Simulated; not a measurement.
Reactions of `[SiH3]O[SiH2][SiH3]`.

Computed with an electronic-structure code on PBE0-D4/def2-TZVP structures; ΔE is electronic, products minus reactants. CCSD(T)/CBS adds triple-zeta CCSD(T) − MP2 to the extrapolated MP2 energy (def2 sets, frozen cores). This one scheme is used for every species. Functionals use def2-TZVPP. def2 core potentials past Kr. For Ge, I, Se outer-core shells are correlated without core-valence functions, which leaves a few kJ/mol of doubt a bond. Scalar relativity is left out up to krypton. One conformer a species, not always the lowest.

| reaction | CCSD(T)/CBS(def2) (kcal/mol) |
| --- | --- |
| `[SiH3]O[SiH2][SiH3]` + `CC[SiH2]I` → `[SiH3]C[SiH2]I` + `CO[SiH2][SiH3]` | 34.6 |
| `[SiH3]O[SiH2][SiH3]` + `N[SiH2]B(O)Cl` → `N[SiH2]O[SiH2][SiH3]` + `OB([SiH3])Cl` | ? |
| `[SiH3]O[SiH2][SiH3]` + `B[SiH2]N` → `B[SiH2]N[SiH3]` + `O[SiH2][SiH3]` | 12.1 |
| `[SiH3]O[SiH2][SiH3]` + `B[Si](O)(F)Cl` → `B[Si](F)(Cl)O[SiH3]` + `O[SiH2][SiH3]` | 0.5 |
| `[SiH3]O[SiH2][SiH3]` + `O=CO` → `O=CO[SiH2][SiH3]` + `O[SiH3]` | 4.8 |
| `[SiH3]O[SiH2][SiH3]` + `CN[SiH3]` → `CN([SiH3])[SiH3]` + `[SiH3]O[SiH3]` | -14.4 |
| `[SiH3]O[SiH2][SiH3]` + `N=[C]1[CH2][GeH2]1` → `[SiH3]/N=[C]1/[CH2][GeH2]1` + `O[SiH2][SiH3]` | ? |
| `[SiH3]O[SiH2][SiH3]` + `COB(N)O` → `COB(N)O[SiH3]` + `[SiH3]O[SiH3]` | -22.5 |
| `[SiH3]O[SiH2][SiH3]` + `[CH3][AlH][OH]` → `[CH3][AlH][O][SiH2][SiH3]` + `O[SiH3]` | -1.0 |
| `[SiH3]O[SiH2][SiH3]` + `O[SiH2][SeH]` → `O[SiH2][Se][SiH3]` + `[SiH3]O[SiH3]` | ? |

Question: Fill in the missing values. (Estimate.)

Answer: The calculation gave: `[SiH3]O[SiH2][SiH3]` + `N[SiH2]B(O)Cl` → `N[SiH2]O[SiH2][SiH3]` + `OB([SiH3])Cl`: -8.1 kcal/mol; `[SiH3]O[SiH2][SiH3]` + `N=[C]1[CH2][GeH2]1` → `[SiH3]/N=[C]1/[CH2][GeH2]1` + `O[SiH2][SiH3]`: +12.8 kcal/mol; `[SiH3]O[SiH2][SiH3]` + `O[SiH2][SeH]` → `O[SiH2][Se][SiH3]` + `[SiH3]O[SiH3]`: -17.4 kcal/mol.

Largest T1 diagnostic: 0.016, for `O=CO`.

Wall times of runs on species here (5 to 14 atoms): PBE0-D4/def2-TZVPP single point (26 runs), 1 to 6 s each on 2 to 4 threads, plus one NVIDIA H100 GPU for 2 of the runs; PBE0-D4/def2-TZVP vibrational analysis (17 runs), 22 s to 2.9 min each on 2 to 4 threads. They ran on various AMD EPYC, Arm Neoverse and Intel Xeon processors (where recorded). Some hosts and some GPUs were shared with other jobs. The program was a development build.
